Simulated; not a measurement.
Charge is removed step by step from the 6s1/2 level of the lawrencium ion Lr3+, starting from [Rn] 5f14. Calculated with a radial shooting solver on a logarithmic mesh with Libxc functionals: Dirac Kohn-Sham, PBEsol, spin-unpolarised, spherical densities, finite nucleus; Fermi nuclear charge, rms radius 5.95 fm (estimated from 0.836 A^(1/3) + 0.57 fm).

| removed (e) | E - E(0) (eV) | eigenvalue (eV) | E minus straight line (eV) |
|---|---|---|---|
| 0 | 0.000 | -95.996 | 0.000 |
| 0.25 | 24.493 | -99.958 | -1.507 |
| 0.5 | 49.983 | -103.97 | -2.018 |
| 0.75 | 76.482 | -108.03 | -1.519 |
| 1 | 104.00 | -112.13 | 0.000 |

Removing the whole electron costs 104.00 eV by Delta-SCF, against 95.996 eV from minus the eigenvalue at the starting occupation. Slater's transition state (half an electron removed) gives 103.97 eV. Integrating minus the eigenvalue over the occupation (Janak's theorem) gives 104.00 eV. The mean slope of the eigenvalue, de/dn, is 16.1 eV per electron.

Run times: 5 timed runs behind this took 0.21 to 0.22 s of wall time each (median 0.21 s), on one thread (processor not recorded).
